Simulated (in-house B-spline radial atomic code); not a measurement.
The outermost shell (largest non-relativistic mean radius) with and without relativity; Dirac values are averaged over j. Computed with an all-electron radial atomic-structure program (B-spline basis): non-relativistic Hartree-Fock and Dirac-Hartree-Fock, averages of the configuration (point nuclei without relativity, finite nuclei with it).

For ions that NIST doesn't list, the configuration is carried over from the isoelectronic series.

```json
{"ion": "Ne4+", "configuration": "[He] 2s2 2p2", "outermost shell": "2s", "radius non-relativistic (bohr)": "0.76643", "radius Dirac (bohr)": "0.76522", "radius change (%)": "-0.15895", "level non-relativistic (eV)": "-143.691", "level Dirac (eV)": "-143.91", "spin-orbit splitting (eV)": "-"}
{"ion": "Se4+", "configuration": "[Ar] 3d10 4s2", "outermost shell": "?", "radius non-relativistic (bohr)": "?", "radius Dirac (bohr)": "?", "radius change (%)": "?", "level non-relativistic (eV)": "?", "level Dirac (eV)": "?", "spin-orbit splitting (eV)": "?"}
{"ion": "Rh4+", "configuration": "[Kr] 4d5", "outermost shell": "4d", "radius non-relativistic (bohr)": "1.2962", "radius Dirac (bohr)": "1.3052", "radius change (%)": "0.69613", "level non-relativistic (eV)": "-62.916", "level Dirac (eV)": "-62.191", "spin-orbit splitting (eV)": "0.52466"}
{"ion": "Ag4+", "configuration": "[Kr] 4d7", "outermost shell": "4d", "radius non-relativistic (bohr)": "1.1881", "radius Dirac (bohr)": "1.1958", "radius change (%)": "0.64884", "level non-relativistic (eV)": "-69.074", "level Dirac (eV)": "-68.264", "spin-orbit splitting (eV)": "0.73777"}
{"ion": "Sb4+", "configuration": "[Kr] 4d10 5s1", "outermost shell": "5s", "radius non-relativistic (bohr)": "2.0635", "radius Dirac (bohr)": "1.9941", "radius change (%)": "-3.3615", "level non-relativistic (eV)": "-51.690", "level Dirac (eV)": "-53.587", "spin-orbit splitting (eV)": "-"}
{"ion": "La4+", "configuration": "[Kr] 4d10 5s2 5p5", "outermost shell": "?", "radius non-relativistic (bohr)": "?", "radius Dirac (bohr)": "?", "radius change (%)": "?", "level non-relativistic (eV)": "?", "level Dirac (eV)": "?", "spin-orbit splitting (eV)": "?"}
{"ion": "Ra4+", "configuration": "[Xe] 4f14 5d10 6s2 6p4", "outermost shell": "6p", "radius non-relativistic (bohr)": "2.0124", "radius Dirac (bohr)": "1.9393", "radius change (%)": "-3.6367", "level non-relativistic (eV)": "-53.784", "level Dirac (eV)": "-55.429", "spin-orbit splitting (eV)": "7.0418"}
{"ion": "Np4+", "configuration": "[Rn] 5f3", "outermost shell": "6p", "radius non-relativistic (bohr)": "1.7752", "radius Dirac (bohr)": "1.6899", "radius change (%)": "-4.8048", "level non-relativistic (eV)": "-63.005", "level Dirac (eV)": "-66.298", "spin-orbit splitting (eV)": "11.517"}
{"ion": "Cf4+", "configuration": "[Rn] 5f8", "outermost shell": "6p", "radius non-relativistic (bohr)": "1.6478", "radius Dirac (bohr)": "1.5433", "radius change (%)": "-6.3448", "level non-relativistic (eV)": "-68.081", "level Dirac (eV)": "-73.507", "spin-orbit splitting (eV)": "16.19"}
{"ion": "Ds4+", "configuration": "[Rn] 5f14 6d5 7s1", "outermost shell": "?", "radius non-relativistic (bohr)": "?", "radius Dirac (bohr)": "?", "radius change (%)": "?", "level non-relativistic (eV)": "?", "level Dirac (eV)": "?", "spin-orbit splitting (eV)": "?"}
{"ion": "Cn4+", "configuration": "[Rn] 5f14 6d6 7s2", "outermost shell": "7s", "radius non-relativistic (bohr)": "2.5322", "radius Dirac (bohr)": "2.0629", "radius change (%)": "-18.534", "level non-relativistic (eV)": "-42.754", "level Dirac (eV)": "-54.095", "spin-orbit splitting (eV)": "-"}
```

Q: Fill in the row of Se4+.

A: outermost shell: 4s; radius non-relativistic (bohr): 1.6448; radius Dirac (bohr): 1.621; radius change (%): -1.448; level non-relativistic (eV): -64.852; level Dirac (eV): -65.824.

Q: Fill in the row of La4+.

A: outermost shell: 5p; radius non-relativistic (bohr): 1.7391; radius Dirac (bohr): 1.7164; radius change (%): -1.3106; level non-relativistic (eV): -62.301; level Dirac (eV): -62.886; spin-orbit splitting (eV): 2.9559.

Q: Fill in the row of Ds4+.

A: outermost shell: 7s; radius non-relativistic (bohr): 2.6781; radius Dirac (bohr): 2.1973; radius change (%): -17.952; level non-relativistic (eV): -40.076; level Dirac (eV): -50.112.

Run times: 22 timed runs behind this took 0.02 to 2.1 s of wall time each (median 0.49 s), on one thread (processor not recorded).
